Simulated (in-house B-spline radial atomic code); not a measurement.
Orbital energies and mean radii along the 64-electron series, configuration [Kr] 4d10 4f14 5s2 5p2. The effective charge is n√(-2ε), a non-relativistic measure. Computed with a radial B-spline atomic code at the basis-set limit: non-relativistic Hartree-Fock, average of the configuration, point nuclei.

For ions that NIST doesn't list, the configuration is carried over from the isoelectronic series.

This level leaves out relativity, spin-orbit splitting included, which matters for heavy ions.

| ion | Z | energy of 4f (Eh) | mean radius of 4f (bohr) | energy of 4s (Eh) | mean radius of 4s (bohr) | energy of 5p (Eh) | mean radius of 5p (bohr) | energy of 3p (Eh) | mean radius of 3p (bohr) | effective charge of 4f |
| --- | --- | --- | --- | --- | --- | --- | --- | --- | --- | --- |
| Fl50+ | 114 | -113.34 | 0.23477 | -152.04 | 0.27132 | -77.772 | 0.48629 | -347.09 | 0.12671 | 60.223 |
| Mc51+ | 115 | ? | ? | ? | ? | ? | ? | ? | ? | ? |
| Lv52+ | 116 | -121.3 | 0.22855 | -161.07 | 0.26533 | -83.024 | 0.47322 | -364.72 | 0.12423 | 62.303 |
| Ts53+ | 117 | ? | ? | ? | ? | ? | ? | ? | ? | ? |
| Og54+ | 118 | -129.52 | 0.22267 | -170.35 | 0.2596 | -88.437 | 0.46086 | -382.8 | 0.12184 | 64.379 |

**Question.** Fill in the row of Mc51+.

**Answer.** energy of 4f (Eh): -117.29; mean radius of 4f (bohr): 0.23162; energy of 4s (Eh): -156.52; mean radius of 4s (bohr): 0.2683; energy of 5p (Eh): -80.378; mean radius of 5p (bohr): 0.47967; energy of 3p (Eh): -355.85; mean radius of 3p (bohr): 0.12546; effective charge of 4f: 61.263.

**Question.** Fill in the row of Ts53+.

**Answer.** energy of 4f (Eh): -125.38; mean radius of 4f (bohr): 0.22557; energy of 4s (Eh): -165.67; mean radius of 4s (bohr): 0.26243; energy of 5p (Eh): -85.71; mean radius of 5p (bohr): 0.46696; energy of 3p (Eh): -373.7; mean radius of 3p (bohr): 0.12302; effective charge of 4f: 63.342.

**Question.** How does the screening of 4f change?

**Answer.** Z less the effective charge goes from 53.78 at Z = 114 to 53.62 at Z = 118.

Cost: 5 timed runs behind this took 0.06 to 0.22 s of wall time each (median 0.11 s), on one thread (processor not recorded).
